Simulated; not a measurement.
Reactions of C2H8O3Si2 (`O[SiH2]C=C[SiH](O)O`).

Gas-phase electronic energies from the program, PBE0-D4/def2-TZVP geometries. CBS: MP2 limit from def2 TZ/QZ plus the TZ coupled-cluster correction, frozen cores. This one scheme is used for every species. Double bonds are as drawn, so ΔE can hold a change between cis and trans. Functionals use def2-TZVPP. B3LYP here is the variant with VWN-RPA as its local correlation; programs differ in this. def2 core potentials past Kr. For Ge, Mo outer-core shells are correlated without core-valence functions, which leaves a few kJ/mol of doubt a bond. Scalar relativity is left out up to krypton. One conformer a species, not always the lowest.

```
                                                                                                  reaction  ωB97M-V (kcal/mol)  CCSD/CBS(def2) (kcal/mol)  r2SCAN-D4 (kcal/mol)  B3LYP-D4 (kcal/mol)
                                             `O[SiH2]/C=C\[SiH](O)O` + `PS` → `O[SiH2]PS` + `C=C[SiH](O)O`                -4.4                       -5.3                  -5.2                 -4.1
                 `O[SiH2]/C=C\[SiH](O)O` + `C[SiH2]C[SiH2]F` → `C[SiH2]C[SiH2]O` + `O[SiH](O)/C=C\[SiH2]F`                 0.4                        0.5                   1.3                  1.7
                                 `O[SiH2]/C=C\[SiH](O)O` + `N[SiH3]` → `N[SiH](O)O` + `O[SiH2]/C=C/[SiH3]`                -4.5                       -5.5                  -4.5                 -3.6
`O[SiH2]/C=C\[SiH](O)O` + `[O]=[Mo](=[O])([OH])[F]` → `O[SiH](O)/C=C\[SiH2]F` + `[O]=[Mo](=[O])([OH])[OH]`                -4.4                       -5.4                  -3.3                 -3.7
                                    `O[SiH2]/C=C\[SiH](O)O` + GeH₄ → `O[SiH](O)/C=[CH]\[GeH3]` + `O[SiH3]`                 7.0                        5.6                   8.0                  7.6
           `O[SiH2]/C=C\[SiH](O)O` + `O[SiH](F)S[SiH2]Cl` → `O[SiH](O)S[SiH2]Cl` + `O[SiH2]/C=C\[SiH](O)F`                -2.7                       -2.5                  -2.6                 -2.2
                               `O[SiH2]/C=C\[SiH](O)O` + `CO[SiH3]` → `O[SiH](O)/C=C/[SiH3]` + `OCO[SiH3]`                35.5                       35.9                  35.6                 36.2
                             `O[SiH2]/C=C\[SiH](O)O` + `C=C[SiH3]` → `C=C[SiH](O)O` + `O[SiH2]/C=C/[SiH3]`                 0.0                       -0.8                   0.3                  0.8
                       `O[SiH2]/C=C\[SiH](O)O` + `CN(C)[SiH2]O` → `CN(C)[SiH](O)O` + `O[SiH2]/C=C\[SiH2]O`                -1.4                       -1.4                  -1.7                 -1.3
                   `O[SiH2]/C=C\[SiH](O)O` + `O/C=C/[SiH2]Cl` → `O/C=C/[SiH2]O` + `O[SiH](O)/C=C\[SiH2]Cl`                -0.6                       -0.4                   0.3                  0.6
```

(1) Give the CCSD(T)/CBS values in the same order. (Estimate.)

Largest T1 diagnostic: 0.025, for `[O]=[Mo](=[O])([OH])[OH]`.

Answers

(1) The calculation gave: -5.3, 0.6, -5.1, -5.1, 5.9, -2.6, 36.1, -0.3, -1.4, -0.2 kcal/mol.

Wall-clock times of runs on species here (5 to 15 atoms): PBE0-D4/def2-TZVPP single point (28 runs), 0.6 to 51 s each on 2 to 4 threads, plus one NVIDIA H100 GPU for 10 of the runs; B3LYP-D4/def2-TZVPP single point (28 runs), 0.85 to 33 s each on 2 to 4 threads, plus one NVIDIA H100 GPU for 10 of the runs; B97M-V/def2-TZVPP single point (15 runs), 2 to 25 s each on 2 to 4 threads; wB97M-V/def2-TZVPP single point (28 runs), 2.3 to 39 s each on 2 to 4 threads, plus one NVIDIA H100 GPU for 10 of the runs; PBE0-D4/def2-TZVP relaxation (28 runs), 2.5 s to 3 min each on 2 to 4 threads, plus one NVIDIA H100 GPU for 11 of the runs; PBE0-D4/def2-TZVP vibrational analysis (15 runs), 15 s to 4 min each on 2 to 4 threads, plus one NVIDIA H100 GPU for one of the runs. They ran on various AMD EPYC, Arm Neoverse and Intel Xeon processors (where recorded). Some hosts and some GPUs were shared, and the program was a development build.
